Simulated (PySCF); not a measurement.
H2B, charge +1, singlet, at a GFN2-xTB geometry (a state made from the parent by changing its charge).

PySCF was given this input:
```python
from pyscf import gto, scf, dft, solvent

mol = gto.Mole()
mol.atom = '''
    B     0.000000    0.000000    0.000000
    H    -0.000000   -0.000000   -1.175394
    H     0.000000    0.000000    1.175394
'''
mol.basis = 'def2-svpd'
mol.charge = 1
mol.spin = 0
mol.verbose = 4
mol.build()

mf = dft.RKS(mol)
mf.xc = 'pbe'
mf = mf.PCM()
mf.with_solvent.method = 'IEF-PCM'
mf.with_solvent.eps = 19.264
mf.kernel()
```

**Question.** Predict the HOMO-LUMO gap from PBE/def2-SVPD, IEF-PCM(2-propanol) (PySCF).

**Answer.** 6.78 eV

**Question.** Give the nuclear repulsion energy at the level PBE/def2-SVPD, IEF-PCM(2-propanol).

**Answer.** 4.7272 Eh

**Question.** Estimate the Mulliken (on the basis functions themselves) charges in atom order that PBE/def2-SVPD, IEF-PCM(2-propanol) returns for this input.

**Answer.** B1 0.09, H2 0.46, H3 0.46

**Question.** Estimate the total energy that PBE/def2-SVPD, IEF-PCM(2-propanol) returns for this input.

**Answer.** -25.653272 Ha

**Question.** What HOMO energy does PBE/def2-SVPD, IEF-PCM(2-propanol) give?

**Answer.** -13.08 eV

**Question.** What is the computed number of basis functions (PBE/def2-SVPD, IEF-PCM(2-propanol))?

**Answer.** 36
